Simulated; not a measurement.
Removal energies from the americium ion Am6+, [Rn] 5f3, by Delta-SCF beside the eigenvalue of the level emptied. Method: scalar-relativistic Kohn-Sham, PBEsol, spin-polarised, spherical densities, finite nucleus; Fermi nuclear charge, rms radius of each element as measured or else 0.836 A^(1/3) + 0.57 fm; computed with a radial shooting solver on a logarithmic mesh with Libxc functionals. Open shells are filled with parallel spins first.

removed from         final configuration  Delta-SCF (eV)  -eigenvalue (eV)
5f                              [Rn] 5f2          88.690            79.584
6p                          [Hg] 5f3 6p5          97.401            90.685
6s            [Xe] 4f14 5d10 5f3 6s1 6p6          130.85            123.16
5d             [Xe] 4f14 5d9 5f3 6s2 6p6          202.31            191.62

Timing: 5 timed runs behind this needed 0.39 to 0.42 s of wall time each (median 0.39 s), on one thread (processor not recorded).
